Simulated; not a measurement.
Reactions of `NBO[SiH2]Cl`.

Computed with an electronic-structure code on PBE0-D4/def2-TZVP structures; ΔE is electronic, products minus reactants. CCSD(T)/CBS adds triple-zeta CCSD(T) − MP2 to the extrapolated MP2 energy (def2 sets, frozen cores). This one scheme is used for every species. Double bonds are as drawn, so ΔE can hold a change between cis and trans. Functionals use def2-TZVPP. For Ge outer-core shells are correlated without core-valence functions, which leaves a few kJ/mol of doubt a bond. Scalar relativity is left out up to krypton. One conformer a species, not always the lowest.

| reaction | CCSD(T)/CBS(def2) (kJ/mol) |
| --- | --- |
| `NBO[SiH2]Cl` + `FC(F)Cl` → `NBO[SiH2]F` + `FC(Cl)Cl` | -30 |
| `NBO[SiH2]Cl` + `C/[C]([GeH3])=C\F` → `C/C(BN)=C\F` + `Cl[SiH2][O][GeH3]` | 44 |
| `NBO[SiH2]Cl` → `N[SiH2]B(O)Cl` | 199 |
| `NBO[SiH2]Cl` + `[BH2][GeH2][CH3]` → `[BH2][GeH2][BH]N` + `CO[SiH2]Cl` | 197 |
| `NBO[SiH2]Cl` → `N[SiH](Cl)BO` | 181 |
| `NBO[SiH2]Cl` + `[ZnH2]` → `Cl[SiH2][ZnH]` + `NBO` | 85 |
| `NBO[SiH2]Cl` + `[SiH3]N[SiH3]` → `[SiH3]N[SiH2][SiH2]Cl` + `NBO` | 109 |
| `NBO[SiH2]Cl` + H–F → `NBO[SiH2]F` + HCl | ? |
| `NBO[SiH2]Cl` + BH₃ → `B[SiH2]Cl` + `NBO` | ? |
| `NBO[SiH2]Cl` + `N=CO` → `O/C=N/[SiH2]Cl` + `NBO` | ? |

(1) Fill in the missing values. (Estimate.)

Largest T1 diagnostic: 0.016, for `[ZnH2]`.

## Answers

(1) Computed: `NBO[SiH2]Cl` + H–F → `NBO[SiH2]F` + HCl: -43.7 kJ/mol; `NBO[SiH2]Cl` + BH₃ → `B[SiH2]Cl` + `NBO`: +122.4 kJ/mol; `NBO[SiH2]Cl` + `N=CO` → `O/C=N/[SiH2]Cl` + `NBO`: +40.6 kJ/mol.

Wall-clock times of runs on species here (2 to 13 atoms): PBE0-D4/def2-TZVPP single point (23 runs), 0.15 to 10 s each; PBE0-D4/def2-TZVP vibrational analysis (17 runs), 1.2 s to 7.6 min each. They ran on 2 to 4 threads of various AMD EPYC, Arm Neoverse and Intel Xeon processors (where recorded). Some hosts were shared, and the program was a development build.
